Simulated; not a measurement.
Consider the ligand exchange at the Si–C bond: `CO[SiH](C)Cl` + NH₃ → `CO[SiH](N)Cl` + CH₄.

Computed with an electronic-structure code on PBE0-D4/def2-TZVP structures; ΔE is electronic, products minus reactants. CCSD(T)/CBS adds triple-zeta CCSD(T) − MP2 to the extrapolated MP2 energy (def2 sets, frozen cores). This one scheme is used for every species. DFT in def2-TZVPP. HSE06 is defined as in plane-wave codes. Each species was taken in one conformer, which may not be the lowest.

(1) Is it downhill or uphill in electronic energy at CCSD(T)/CBS, and by how much? (An estimate is asked.)

(2) What do these levels give: PBE0-D4, r2SCAN0-D4, HSE06-D4, CAM-B3LYP-D4, ωB97M-V, revPBE, r2SCAN, r2SCAN0, CCSD/def2-SVP, CCSD(T)/def2-TZVPP, HF/def2-QZVPP, CCSD/CBS(def2)? (Estimate.)

Largest T1 diagnostic among the species: 0.010.

## Answers

(1) Computed: Downhill: ΔE = -63.3 kJ/mol.

(2) The calculation gave: PBE0-D4 -60.7, r2SCAN0-D4 -65.9, HSE06-D4 -60.7, CAM-B3LYP-D4 -68.6, ωB97M-V -64.5, revPBE -58.1, r2SCAN -65.4, r2SCAN0 -66.3, CCSD/def2-SVP -65.7, CCSD(T)/def2-TZVPP -63.7, HF/def2-QZVPP -74.1, CCSD/CBS(def2) -64.3 kJ/mol.

In def2-TZVPP, CCSD(T) changes the Hartree–Fock value by +10.1 kJ/mol (the triples alone add +1.1 kJ/mol) and MP2 changes it by +8.3 kJ/mol. Leaving LDA and LC-ωPBE aside and taking each functional with its dispersion term where it has one, the values, not all of them listed here, spread over 11.1 kJ/mol, from BHLYP-D4 to revPBE-D4. LDA lies −4.0 kJ/mol from PBE without D4. From BLYP to BHLYP (50 % exact exchange), in def2-TZVPP and without D4, ΔE moves by −5.1 kJ/mol.

Wall-clock times of runs on species here (4 to 12 atoms): LC-wPBE/def2-TZVPP single point, 0.75 s on 2 threads; PBE-D4/def2-TZVPP single point (4 runs), 0.3 to 2.6 s each on 2 to 4 threads; wB97M-V/def2-TZVPP single point (4 runs), 0.9 to 12 s each on 2 to 4 threads; PBE0-D4/def2-TZVP vibrational analysis (4 runs), 1.7 s to 2.7 min each on 2 to 4 threads. They ran on AMD EPYC 7R13 or Arm Neoverse V1 (where recorded). Some hosts were shared with other jobs. The program was a development build.
